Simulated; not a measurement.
The gradient vanishes at this geometry of [OH3]+ (point group C3v).

```xyz
4

O     -0.0002    -0.2075     0.0000
H     -0.4707     0.0697     0.8153
H     -0.4707     0.0697    -0.8153
H      0.9415     0.0682     0.0000
```
Charge +1, spin multiplicity 1.

Task: Is this stationary point a minimum or a saddle point for frozen-core MP2/def2-TZVP, restricted? Give the evidence from the Hessian.

Result: Minimum. Modes (cm⁻¹): 847, 1680, 1680, 3572, 3684, 3684.
